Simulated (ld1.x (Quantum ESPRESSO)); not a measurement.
**How hard is this K (Z = 19) TM potential?**

ld1.x (Quantum ESPRESSO) 7.5 input, shortened:

```
&input
   title='K', zed=19., rel=1, dft='BP', iswitch=3,
   config='[Ar] 3d1 4s0 4p0'
 /
 &inputp
   pseudotype=2, tm=.true., lloc=2,
   nlcc=.true., rcore=0.75
 /
3
3S  1  0   2.00   0.00  1.90  1.90  0.0
3P  2  1   6.00   0.00  1.60  1.60  0.0
3D  3  2   1.00   0.00  4.20  4.20  0.0
 &test
   configts(1)='3s2 3p6 3d1 4s0 4p0'
 /
```

The pseudo-atom Hamiltonian at the reference potential is diagonalised in spherical Bessel functions j_l(qr) that vanish at 20 bohr, with q² up to the cutoff. All-electron valence levels (Ry): 3s -2.7159, 4s -0.2276, 3p -1.5015, 4p -0.1138, 3d -0.0504.

Question: How do the lowest levels (Ry) of each channel move with the cutoff, and are there ghosts?

Answer:

| cutoff (Ry) | s #1 | s #2 | s #3 | p #1 | p #2 | d #1 | f #1 | Σ f·Δε (mRy) |
| --- | --- | --- | --- | --- | --- | --- | --- | --- |
| 8 | -2.6789 | -0.2347 | -0.0565 | -1.3269 | -0.0989 | -0.0467 | 0.0300 | 1124.0 |
| 10 | -2.6794 | -0.2410 | -0.0589 | -1.3828 | -0.1042 | -0.0484 | 0.0300 | 785.7 |
| 15 | -2.6944 | -0.2457 | -0.0607 | -1.4721 | -0.1313 | -0.0489 | 0.0300 | 219.2 |
| 18 | -2.7075 | -0.2470 | -0.0611 | -1.4891 | -0.1437 | -0.0489 | 0.0300 | 91.3 |
| 21 | -2.7122 | -0.2474 | -0.0612 | -1.4972 | -0.1511 | -0.0490 | 0.0300 | 33.2 |
| 30 | -2.7148 | -0.2476 | -0.0613 | -1.5009 | -0.1548 | -0.0490 | 0.0300 | 5.9 |
| 35 | -2.7149 | -0.2476 | -0.0613 | -1.5010 | -0.1548 | -0.0490 | 0.0300 | 5.3 |
| 40 | -2.7153 | -0.2477 | -0.0613 | -1.5011 | -0.1550 | -0.0490 | 0.0300 | 3.6 |
| 45 | -2.7155 | -0.2477 | -0.0613 | -1.5013 | -0.1552 | -0.0490 | 0.0300 | 1.8 |
| 55 | -2.7159 | -0.2477 | -0.0614 | -1.5015 | -0.1553 | -0.0490 | 0.0300 | 0.3 |
| 60 | -2.7159 | -0.2477 | -0.0614 | -1.5015 | -0.1553 | -0.0490 | 0.0300 | 0.1 |
| 400 | -2.7159 | -0.2477 | -0.0614 | -1.5015 | -0.1553 | -0.0490 | 0.0300 | 0.0 |

Result: no extra level below or beside the all-electron valence levels (s, p, d, f tested); 10 mRy is reached at 25 Ry and 1 mRy at 50 Ry.

Its largest configuration-test error is +1548 meV.

Time and hardware: the calculation behind this took 1.7 s on one thread (processor not recorded).
